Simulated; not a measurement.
Reactions of C₂H₆FNOSi (`FC1OCN1[SiH3]`).

Isolated molecules relaxed with PBE0-D4/def2-TZVP; ΔE leaves out vibrations. CBS: MP2 limit from def2 TZ/QZ plus the TZ coupled-cluster correction, frozen cores. This one scheme is used for every species. DFT in def2-TZVPP. B3LYP here is the variant with VWN-RPA as its local correlation; programs differ in this. For Mg outer-core shells are correlated without core-valence functions, which leaves a few kJ/mol of doubt a bond. Each species was taken in one conformer, which may not be the lowest.

| reaction | MP2/CBS(def2) (kJ/mol) | B3LYP-D4 (kJ/mol) | CCSD/CBS(def2) (kJ/mol) | ωB97X-V (kJ/mol) | CCSD(T)/CBS(def2) (kJ/mol) |
| --- | --- | --- | --- | --- | --- |
| `FC1OCN1[SiH3]` + `FC[SiH2][SiH3]` → `FC[SiH]([SiH3])[SiH3]` + `FC1NCO1` | 49 | 42 | 44 | 40 | 41 |
| `FC1OCN1[SiH3]` + `BO` → `BO[SiH3]` + `FC1NCO1` | -30 | -30 | -34 | -32 | -32 |
| `FC1OCN1[SiH3]` + `N[SiH2]S` → `[SiH3]N[SiH2]S` + `FC1NCO1` | -8 | -7 | -10 | -9 | -10 |
| `FC1OCN1[SiH3]` + `SS` → `[SiH3]SS` + `FC1NCO1` | -10 | -5 | -7 | -7 | -8 |
| `FC1OCN1[SiH3]` + `[OH][Mg][OH]` → `[OH][Mg][O][SiH3]` + `FC1NCO1` | -72 | -70 | -77 | -73 | -75 |

Largest T1 diagnostic: 0.014, for `BO`.

Wall-clock times of runs on species here: PBE0-D4/def2-TZVP vibrational analysis (8 runs), 11 s to 2.6 min each. They ran on 2 to 4 threads of Arm Neoverse V1 or Arm Neoverse V2 (where recorded). Some shared hosts; development build.
